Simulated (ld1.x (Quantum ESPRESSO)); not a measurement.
# Plane-wave convergence, TM potential for Po

polonium, norm-conserving Troullier–Martins (Kleinman–Bylander form), made with ld1.x (Quantum ESPRESSO) 7.5 (LDA (PZ), scalar-relativistic). Core [Xe] 4f14 5d10, reference 6s1.75 6p4.25. Waves: 6p (bound): rc 2.15 bohr; 6s (bound): rc 1.70 bohr. Local part: the s channel. Core correction: Bessel-smoothed model core inside 0.95 bohr.

The pseudo-atom Hamiltonian at the reference potential is diagonalised in spherical Bessel functions j_l(qr) that vanish at 20 bohr, with q² up to the cutoff. All-electron valence levels (Ry): 6p -0.4393, 6s -1.2826.

Problem. How do the lowest levels (Ry) of each channel move with the cutoff, and are there ghosts?

Solution.

```
cutoff (Ry)     p #1     s #1     s #2    d #1    f #1  Σ f·Δε (mRy)
          8  -0.4222  -1.2250  -0.0475  0.0203  0.1127         173.6
         15  -0.4384  -1.2596  -0.0513  0.0188  0.1127          44.5
         25  -0.4389  -1.2742  -0.0523  0.0154  0.1127          16.5
         35  -0.4393  -1.2806  -0.0529  0.0152  0.1127           3.8
         50  -0.4393  -1.2817  -0.0529  0.0149  0.1127           1.7
         70  -0.4393  -1.2824  -0.0530  0.0149  0.1127           0.4
        400  -0.4393  -1.2826  -0.0530  0.0149  0.1127           0.0
```

Result: no extra level below or beside the all-electron valence levels (p, s, d, f tested); 10 mRy is reached at 30 Ry and 1 mRy at 55 Ry.

Its largest configuration-test error is -363 meV.

Timing: the calculation behind this took 1.9 s (wall time) on one thread (processor not recorded).
